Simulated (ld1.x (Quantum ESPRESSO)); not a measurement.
# nickel: PAW pseudisation with PBE, scalar-relativistic reference atom.

| Quantity | Value |
| --- | --- |
| Element | nickel |
| Generator | ld1.x (Quantum ESPRESSO) 7.5 |
| Type | PAW |
| Functional | PBE |
| Relativity | scalar-relativistic |
| Frozen core | [Ne] |
| Valence charge | 18 |
| Reference configuration | 3s2 3p6 3d8 4s2 4p0 |
| Partial waves | 3s (bound): rcut 0.98, rcutus 1.08 bohr; 4s (bound): rcut 0.98, rcutus 1.08 bohr; 3p (bound): rcut 1.08, rcutus 1.26 bohr; 4p (bound, empty): rcut 1.08, rcutus 1.26 bohr; 3d (bound): rcut 1.36, rcutus 1.46 bohr; 3d channel at 0.05 Ry: rcut 1.36, rcutus 1.46 bohr |
| Local potential | all-electron potential smoothed inside 0.82 bohr (lloc = -1) |
| Core correction | a·sin(br)/r model core, default radius (core density twice the valence density) |
| Augmentation charge | BESSEL, radius 0.78 bohr |

All-electron outer shells of the reference configuration (PBE, scalar-relativistic, ld1.x):

```json
{"shell": "2s", "level (eV)": "-981.83", "outermost node (bohr)": "0.07", "outermost maximum (bohr)": "0.21"}
{"shell": "2p", "level (eV)": "-844.68", "outermost node (bohr)": "–", "outermost maximum (bohr)": "0.16"}
{"shell": "3s", "level (eV)": "-111.06", "outermost node (bohr)": "0.30", "outermost maximum (bohr)": "0.64"}
{"shell": "3p", "level (eV)": "-71.39", "outermost node (bohr)": "0.27", "outermost maximum (bohr)": "0.65"}
{"shell": "3d", "level (eV)": "-8.87", "outermost node (bohr)": "–", "outermost maximum (bohr)": "0.63"}
{"shell": "4s", "level (eV)": "-5.64", "outermost node (bohr)": "0.92", "outermost maximum (bohr)": "2.24"}
{"shell": "4p", "level (eV)": "-1.22", "outermost node (bohr)": "1.00", "outermost maximum (bohr)": "3.17"}
```

(1) Is the overlap operator S = 1 + Σ q|β⟩⟨β| positive definite (Bessel basis up to 400 Ry)?

(2) Tests: 3s2 3p6 3d8 4s1 4p0; 3s2 3p6 3d8 4s0 4p0; 3s2 3p6 3d7 4s0 4p0; 3s2 3p6 3d8 4s0 4p2; 3s2 3p5 3d8 4s2 4p0; 3s2 3p6 3d7 4s2 4p1; 3s2 3p6 3d8 4s0 4p1. Which has the largest error in its energy relative to the reference configuration, and how large is it?

Results:

(1) No: its lowest eigenvalue is -0.545, in the p channel, so the generalised eigenproblem breaks down once the basis is large enough.

(2) 3s2 3p5 3d8 4s2 4p0, with -37 meV (all-electron minus pseudo) on +79.52 eV.

The ghost test of this file was not conclusive. Its overlap operator is not positive definite in a basis up to 400 Ry (lowest eigenvalue s -0.26, p -0.54), so the file is unfit for use: the generalised eigenproblem breaks down once the basis is large enough, and its test numbers describe a broken file.

Run time: the run behind this took 5.3 s of wall time on one thread (processor not recorded).
